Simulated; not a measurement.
Species: Ra20+. Configuration: [Kr] 4d10 4f14 5s2 5p5 6s1 (not the ground configuration).

Method: scalar-relativistic Kohn-Sham, PBEsol, spin-polarised, spherical densities, point nucleus; open shells are filled with parallel spins first (spin-orbit coupling, left out, can overturn this in heavy ions); computed with a radial shooting solver on a logarithmic mesh with Libxc functionals.

Energy parts (eV):
total: -675377.05
kinetic: 782034.03
electron-nucleus: -1668903.11
Hartree: 222716.16
exchange-correlation: -11224.13

Orbitals (lengths in bohr, moments of r in powers of bohr):
orbital  occ.  eigenvalue (eV)      <r>
1s up       1        -104673.6  0.01455
1s down     1        -104673.1  0.01455
2s up       1        -19613.12  0.06117
2s down     1        -19612.89  0.06117
2p up       3        -16592.76  0.05639
2p down     3        -16592.46  0.05639
3s up       1        -5201.913   0.1577
3s down     1        -5201.655   0.1577
3p up       3        -4353.567   0.1610
3p down     3        -4353.289   0.1610
3d up       5        -3570.183   0.1461
3d down     5        -3569.913   0.1461
4s up       1        -1606.092   0.3427
4s down     1        -1605.665   0.3426
4p up       3        -1327.339   0.3669
4p down     3        -1326.877   0.3668
4d up       5        -1030.846   0.3807
4d down     5        -1030.318   0.3806
4f up       7        -710.4804   0.3791
4f down     7        -709.8911   0.3787
5s up       1        -652.3131   0.6927
5s down     1        -650.0381   0.6917
5p up       3        -559.3112   0.7572
5p down     2        -556.7467   0.7558
6s up       1        -353.2664    1.211
6s down     0        -349.7895    1.211

The highest occupied level is 6s up at -353.27 eV. Spin moment in Bohr magnetons: 2.

Run time: the calculation behind this needed 0.28 s on one thread (processor not recorded).
